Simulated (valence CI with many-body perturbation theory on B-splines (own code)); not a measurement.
# Lr71+: calculated level list

Calculated by valence CI with perturbative core correlation (CI+MBPT): four valence electrons over a frozen Dirac-Fock core [Ar] 3d10, a basis of 11 s, 11 p, 9 d, 7 f, 5 g, 2 h, 1 i functions for each j, with the one-electron correlation potential Σ1, the two-electron term Σ2, the three-electron term Σ3, Breit, model QED; selected CI, second order for the rest (own B-spline code, finite nucleus).

The last digits are not significant, and no measured levels were compared; by estimate large intervals hold to a few tenths of a per cent, small ones and those within an open d or f shell to about a per cent.

Levels 1 to 45 of 72, with energies above the lowest level, (4s^2 4p1/2^2) J=0. "Leading %" is the weight of the configuration and term that name the level; weights of strongly mixed levels are sums over their largest components and can fall short. In the jj column 3d3/2^4 stands for four electrons in 3d with j = 3/2. Lifetimes count E1, E2, E3, M1 and M2 decay at the calculated energies, and are blank where another channel may lead or the interval is too uncertain; long ones can be off by a factor of two.

```csv
No.,Configuration,Term,J,E (eV),Leading %,g,Leading jj,Lifetime
1,4s2 4p2,3P,0,0.0,68,,4s^2 4p1/2^2 (100 %),
2,4s2 4p2,3P,1,578.0,100,1.490,4s^2 4p1/2 4p3/2 (100 %),909 ps
3,4s2 4p2,1D,2,584.4,66,1.157,4s^2 4p1/2 4p3/2 (100 %),5.37 ns
4,4s 4p3,3P°,2,760.3,49,1.504,4s 4p1/2^2 4p3/2 (99 %),13.1 ps
5,4s 4p3,3D°,1,782.7,30,1.115,4s 4p1/2^2 4p3/2 (94 %),140 fs
6,4s2 4p 4d,3F°,2,837.4,75,0.752,4s^2 4p1/2 4d3/2 (100 %),17.5 ps
7,4s2 4p 4d,3D°,1,868.9,48,0.842,4s^2 4p1/2 4d3/2 (94 %),41.4 fs
8,4s2 4p 4d,3P°,2,966.0,47,1.281,4s^2 4p1/2 4d5/2 (99 %),627 fs
9,4s2 4p 4d,3F°,3,968.1,48,1.102,4s^2 4p1/2 4d5/2 (100 %),783 fs
10,4s 4p2 4d,3D,1,1021.8,47,0.467,4s 4p1/2^2 4d3/2 (100 %),6.07 ps
11,4s 4p2 4d,3D,2,1028.5,30,1.108,4s 4p1/2^2 4d3/2 (99 %),5.98 ps
12,4s 4p2 4d,3D,3,1146.2,38,1.331,4s 4p1/2^2 4d5/2 (98 %),768 fs
13,4s 4p2 4d,3D,2,1159.1,25,1.040,4s 4p1/2^2 4d5/2 (98 %),716 fs
14,4s2 4p2,3P,2,1167.6,65,1.315,4s^2 4p3/2^2 (98 %),51.0 ps
15,4s2 4p2,1S,0,1182.3,67,,4s^2 4p3/2^2 (99 %),202 ps
16,4s2 4p 4f,3G,3,1241.4,73,0.814,4s^2 4p1/2 4f5/2 (100 %),975 fs
17,4s2 4p 4f,3F,2,1252.3,45,0.878,4s^2 4p1/2 4f5/2 (99 %),1.01 ps
18,4s2 4p 4f,3D,3,1283.5,53,1.194,4s^2 4p1/2 4f7/2 (98 %),1.51 ps
19,4s2 4p 4f,3G,4,1284.0,42,1.074,4s^2 4p1/2 4f7/2 (100 %),1.94 ps
20,4s 4p3,3D°,2,1329.7,49,1.550,4s 4p1/2 4p3/2^2 (98 %),343 fs
21,4s 4p3,3D°,3,1344.7,98,1.317,4s 4p1/2 4p3/2^2 (98 %),413 fs
22,4s 4p3,3P°,0,1353.3,95,,4s 4p1/2 4p3/2^2 (95 %),186 fs
23,4s 4p3,3P°,1,1366.7,39,1.302,4s 4p1/2 4p3/2^2 (95 %),106 fs
24,4s 4p3,1D°,2,1367.7,70,1.083,4s 4p1/2 4p3/2^2 (92 %),79.4 fs
25,4s 4p3,3S°,1,1370.6,32,1.331,4s 4p1/2 4p3/2^2 (99 %),62.6 fs
26,4s 4p2 4f,3F°,2,1427.0,45,0.648,4s 4p1/2^2 4f5/2 (99 %),749 fs
27,4s 4p2 4f,3F°,3,1429.6,29,1.053,4s 4p1/2^2 4f5/2 (98 %),893 fs
28,4s2 4p 4d,3D°,2,1442.0,48,1.048,4s^2 4p3/2 4d3/2 (90 %),46.3 fs
29,4s2 4p 4d,3F°,3,1443.9,50,1.070,4s^2 4p3/2 4d3/2 (98 %),71.4 fs
30,4s2 4p 4d,3P°,0,1445.0,95,,4s^2 4p3/2 4d3/2 (95 %),58.2 fs
31,4s2 4p 4d,3P°,1,1445.1,53,1.087,4s^2 4p3/2 4d3/2 (95 %),55.0 fs
32,4s 4p2 4f,3F°,4,1465.4,40,1.247,4s 4p1/2^2 4f7/2 (100 %),1.72 ps
33,4s 4p2 4f,3F°,3,1471.6,25,1.012,4s 4p1/2^2 4f7/2 (98 %),1.50 ps
34,4s2 4p 4d,3F°,4,1537.6,99,1.239,4s^2 4p3/2 4d5/2 (99 %),355 ps
35,4s2 4p 4d,1D°,2,1546.9,43,1.217,4s^2 4p3/2 4d5/2 (98 %),1.00 ps
36,4p4,3P,2,1548.6,58,1.304,4p1/2^2 4p3/2^2 (87 %),98.3 fs
37,4p4,1S,0,1562.1,55,,4p1/2^2 4p3/2^2 (84 %),100 fs
38,4s2 4p 4d,3D°,3,1564.5,66,1.212,4s^2 4p3/2 4d5/2 (98 %),360 fs
39,4s2 4p 4d,1P°,1,1570.3,62,1.071,4s^2 4p3/2 4d5/2 (98 %),543 fs
40,4s 4p2 4d,5D,1,1584.8,49,1.107,4s 4p1/2 4p3/2 4d3/2 (100 %),2.74 ps
41,4s 4p2 4d,5D,0,1585.0,78,,4s 4p1/2 4p3/2 4d3/2 (92 %),732 fs
42,4s 4p2 4d,5F,2,1585.8,43,1.067,4s 4p1/2 4p3/2 4d3/2 (94 %),427 fs
43,4s 4p2 4d,5F,3,1590.3,41,1.116,4s 4p1/2 4p3/2 4d3/2 (99 %),1.85 ps
44,4s 4p2 4d,3G,4,1604.1,33,1.142,4s 4p1/2 4p3/2 4d3/2 (98 %),8.07 ps
45,4s 4p2 4d,3F,2,1615.4,62,0.925,4s 4p1/2 4p3/2 4d3/2 (95 %),104 fs
```

The ionisation energy to 4s2 4p 2P°_1/2 of the next ion comes out as 5925.8 eV (NIST: 5920 ± 60 eV (theoretical)). All 72 levels together are meant to be complete up to 1800.7 eV.

Run time: the calculation behind this took 3.2 min (wall time) on one thread of Arm Neoverse V2. The host was shared, so the time is rough.
